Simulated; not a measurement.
Species: Cm XVIII. Configuration: [Xe] 4f14 5d10 6s1 (the NIST ground configuration). All-electron calculation, Dirac Kohn-Sham, BLYP, spin-unpolarised, spherical densities, finite nucleus; Fermi nuclear charge, rms radius 5.8153 fm. Program: a radial shooting solver on a logarithmic mesh with Libxc functionals.

Normalised radial functions P(r) = r R(r) (large component), r in bohr:

r,4f7/2,5d5/2
0.001831,0.0000,0.0001
0.002114,0.0000,0.0002
0.002422,0.0000,0.0002
0.002797,0.0000,0.0004
0.003205,0.0000,0.0006
0.003672,0.0000,0.0008
0.00424,0.0000,0.0012
0.004858,0.0000,0.0018
0.00561,0.0000,0.0026
0.006428,0.0001,0.0038
0.007423,0.0001,0.0056
0.008505,0.0002,0.0080
0.009822,0.0004,0.0117
0.01125,0.0006,0.0167
0.013,0.0011,0.0240
0.01489,0.0018,0.0337
0.0172,0.0030,0.0477
0.0197,0.0049,0.0657
0.02257,0.0078,0.0893
0.02607,0.0128,0.1219
0.02986,0.0202,0.1611
0.03449,0.0323,0.2121
0.03951,0.0496,0.2694
0.04563,0.0771,0.3380
0.05228,0.1151,0.4065
0.06038,0.1725,0.4759
0.06917,0.2479,0.5284
0.07989,0.3554,0.5563
0.09153,0.4872,0.5413
0.1049,0.6505,0.4722
0.1211,0.8557,0.3301
0.1387,1.0724,0.1316
0.1602,1.3105,-0.1298
0.1836,1.5222,-0.3913
0.212,1.7043,-0.6309
0.2429,1.8099,-0.7660
0.2805,1.8282,-0.7597
0.3214,1.7479,-0.5876
0.3712,1.5665,-0.2416
0.4252,1.3257,0.1895
0.4911,1.0323,0.6690
0.5626,0.7555,1.0525
0.6446,0.5092,1.2941
0.7444,0.3033,1.3545
0.8529,0.1672,1.2374
0.985,0.0783,0.9861
1.128,0.0333,0.7022
1.303,0.0114,0.4256
1.493,0.0035,0.2293
1.724,0.0008,0.1002
1.976,0.0002,0.0382
2.282,0.0000,0.0110
2.614,0.0000,0.0026
3.019,0.0000,0.0004
3.459,0.0000,0.0001

4f7/2: eigenvalue -789.08 eV, 0 radial nodes, <r> = 0.328 bohr, 90 % of the charge inside 0.505 bohr. 5d5/2: eigenvalue -422.81 eV, 2 radial nodes at r = 0.150, 0.402 bohr, <r> = 0.767 bohr, 90 % of the charge inside 1.10 bohr.

Timing: the run behind this took 0.21 s (wall time) on one thread (processor not recorded).
